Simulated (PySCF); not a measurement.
**How methods differ on the ionisation energy of Rn²⁺**

Rn²⁺ [Xe] 4f14 5d10 6s2 6p4 [6p1/2^2 6p3/2^2, M_J = 2] → Rn³⁺ [Xe] 4f14 5d10 6s2 6p3 [6p1/2^2 6p3/2^1, M_J = 3/2], as a difference of total energies. Calculation: PySCF 2.14, in x2c-TZVPPall-2c; the two-component X2C-1e Hamiltonian. Correlated levels: [Kr] 4d10 4f14 frozen; the 24 highest virtual spinors dropped. "Screened" scales the spin-orbit matrix elements by Boettger's factors to mimic the two-electron term; Breit and QED terms are absent.

```tsv
method	ionisation energy (eV)
GHF (spin-free)	27.372
GMP2 (spin-free)	28.305
GHF (screened spin-orbit)	27.649
GMP2 (screened spin-orbit)	28.345
```

**Question.** How much does correlation contribute at GMP2 (screened spin-orbit)?

**Answer.** 28.345 − (27.649) = 0.696 eV, measured against GHF (screened spin-orbit).

The spin-free rows relax to the high-spin LS determinant and lack the spin-orbit shift.

Errors of the correlated levels include the incompleteness of this basis and the frozen core.

The labels give the starting determinants; with spin-orbit coupling the two ends relaxed to ⟨J²⟩ = 6.03, ⟨L²⟩ = 3.14, ⟨S²⟩ = 1.82 and ⟨J²⟩ = 3.76, ⟨L²⟩ = 1.71, ⟨S²⟩ = 2.40.

For comparison: 29.4 ± 1 eV (semi-empirical (NIST evaluation); NIST Atomic Spectra Database, ionization energies).
